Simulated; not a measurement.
Problem. All-electron atom: the bohrium ion Bh7+ in [Hg] 5f14 6p5 6f1 (not the ground configuration). All-electron calculation, Dirac Kohn-Sham, SOGGA, spin-unpolarised, spherical densities, finite nucleus; open shells fill j = l - 1/2 first; Fermi nuclear charge, rms radius 5.97 fm (estimated from 0.836 A^(1/3) + 0.57 fm). Program: a radial shooting solver on a logarithmic mesh with Libxc functionals. Some entries of the table are withheld. Estimate them.

orbital  occ.  eigenvalue (eV)  <r^2> (bohr^2)
1s1/2       2        -169290.4       0.0001653
2s1/2       2        -33718.11        0.002368
2p1/2       2        -32781.19        0.001555
2p3/2       4        -24394.89        0.002705
3s1/2       2        -8977.963         0.01552
3p1/2       2        -8526.890         0.01364
3p3/2       4        -6520.728         0.01962
3d3/2       4        -5812.175         0.01443
3d5/2       6        -5449.890         0.01597
4s1/2       2        -2557.450         0.07008
4p1/2       2        -2340.610         0.06837
4p3/2       4        -1779.726         0.09298
4d3/2       4        -1440.134         0.08907
4d5/2       6        -1345.267         0.09625
4f5/2       6        -898.1465         0.08406
4f7/2       8        -870.7975         0.08727
5s1/2       2        -696.9703          0.2768
5p1/2       2        -602.8752             (1)
5p3/2       4        -448.3819             (2)
5d3/2       4        -310.9717          0.4558
5d5/2       6        -288.5713          0.4947
6s1/2       2        -188.3266           1.197
6p1/2       2        -156.3054           1.379
5f5/2       6        -130.5624          0.7567
5f7/2       8        -126.3583          0.7925
6p3/2       3        -125.4691           1.909
6d3/2       0         -86.1256             (3)
6d5/2       0         -82.7835             (4)
7s1/2       0         -76.3102           4.861
6f5/2       1         -48.0272           6.406
6f7/2       0         -47.5659           6.568

Solution. 
(1) 5p1/2 <r^2> (bohr^2): 0.2899
(2) 5p3/2 <r^2> (bohr^2): 0.3933
(3) 6d3/2 <r^2> (bohr^2): 2.780
(4) 6d5/2 <r^2> (bohr^2): 2.996

The calculation behind this took 0.2 s of wall time on one thread of Arm Neoverse V2. The host was shared with other jobs.
